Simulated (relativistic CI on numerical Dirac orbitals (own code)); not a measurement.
# Sg LIX: q coefficients and field-shift factors

Calculated at this level of theory: Dirac-Coulomb-Breit CI, KLI orbitals optimised for each configuration, derivatives by finite differences, unscaled Slater integrals, QED left out (own radial code, finite nucleus).

Configurations in the expansion (outside the closed core [Ar] 3d10): 4s²4p⁶4d¹⁰4f², 4s²4p⁶4d⁹4f³, 4s²4p⁵4d¹⁰4f³, 4s²4p⁶4d¹⁰4f5s, 4s²4p⁶4d¹⁰4f5p, 4s²4p⁶4d¹⁰5s², 4s4p⁶4d¹⁰4f³, 4s²4p⁶4d⁹4f²5s. Levels of other configurations are missing.

With x = (α/α₀)² − 1 an excitation energy changes as ω = ω₀ + qx; K = 2q/ω₀ is the relative enhancement. Terms are leading LS components, so labels can repeat. The field-shift factor is F = δν/δ⟨r²⟩ for the transition from the lowest level.

Lowest level 4s²4p⁶4d¹⁰4f² ³H4.

```csv
Level,ω₀ (cm⁻¹),q (cm⁻¹),K,F (GHz/fm²)
4s²4p⁶4d¹⁰4f² ³F2,49120,6002,0.244,2.94
4s²4p⁶4d¹⁰4f² ³P0,179120,15150,0.169,10.9
4s²4p⁶4d¹⁰4f² ³H5,265204,253600,1.91,62.4
4s²4p⁶4d¹⁰4f² ¹G4,289393,253600,1.75,63.4
4s²4p⁶4d¹⁰4f² ³F3,293547,256300,1.75,63.9
4s²4p⁶4d¹⁰4f² ¹I6,351399,259300,1.48,67.8
4s²4p⁶4d¹⁰4f² ³P2,355924,254600,1.43,66.3
4s²4p⁶4d¹⁰4f² ³P1,392442,259700,1.32,68.6
4s²4p⁶4d¹⁰4f² ³H6,561085,497300,1.77,124
4s²4p⁶4d¹⁰4f² ³F4,567309,509500,1.8,127
4s²4p⁶4d¹⁰4f² ¹D2,638820,509200,1.59,130
4s²4p⁶4d¹⁰4f² ¹S0,771249,502900,1.3,135
4s²4p⁶4d⁹4f³ ⁵H°4,2919484,32750,0.0224,314
```

At this charge energies of transitions that change n are usually good to better than 1 %, and those within a shell (Δn = 0) to a few per cent.
